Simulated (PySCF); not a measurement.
Results of a calculation; reference values are marked as such.
# SiGeH5NOF

The system: SiGeH5NOF, a small molecule (built as: Ge site whose three back bonds go to NHSiH3, OH, F); neutral, doublet. The structure, one conformer, was relaxed in the gas phase by PBE0-D3(BJ)/def2-SVP. No frequency run checks that it is a minimum.

SMILES: [OH][Ge]([F])[NH][SiH3]

```xyz
10

Ge    1.477    0.547   -0.672
N     0.418    0.491    0.805
Si   -0.994   -0.546    0.961
O     0.664   -0.652   -1.703
F     1.315    2.073   -1.528
H     0.778    0.928    1.648
H    -1.997   -0.239   -0.097
H    -0.671   -2.003    0.913
H    -1.571   -0.235    2.305
H     0.623   -0.390   -2.631
```
Atoms count from 1 in this order.

EPR values by unrestricted B3LYP, IGLO-III on F N O Si, def2-TZVP-core on Ge, pcH-1 on H (-core: s and p functions uncontracted, three tight s functions added).

Q: Predict g and the largest hyperfine couplings. Where does the spin sit?

A: g = 1.9934, 2.0003, 2.0025. The spin sits on Ge1 (70 %, bonded to 1 F + 1 N + 1 O) by Mulliken populations.
| atom | isotope | isotropic (MHz) | dipolar, principal values (MHz) |
| --- | --- | --- | --- |
| F5 | 19F | 332.5 | -181.8, -178.4, 360.2 |
| Ge1 | 73Ge | -459.3 | -42.7, 21.0, 21.7 |
| O4 | 17O | -29.5 | -39.8, 19.6, 20.3 |
| N2 | 14N | 38.2 | -8.3, -8.1, 16.4 |
| H6 | 1H | -11.6 | -11.2, -3.3, 14.6 |
| H10 | 1H | -8.1 | -10.5, -3.0, 13.5 |

Q: How do the isotropic couplings move with BHandHLYP?

A: F5 332.5 to 365.9 MHz, Ge1 -459.3 to -486.6 MHz, O4 -29.5 to -34.8 MHz, N2 38.2 to 39.4 MHz.

Hyperfine couplings lack scalar relativity, which matters from Cu on.

Cost: two timed runs behind this (inputs of 10 atoms) needed 2.4 min of wall time each, on one thread of Arm Neoverse V2. The hosts were shared with other jobs.
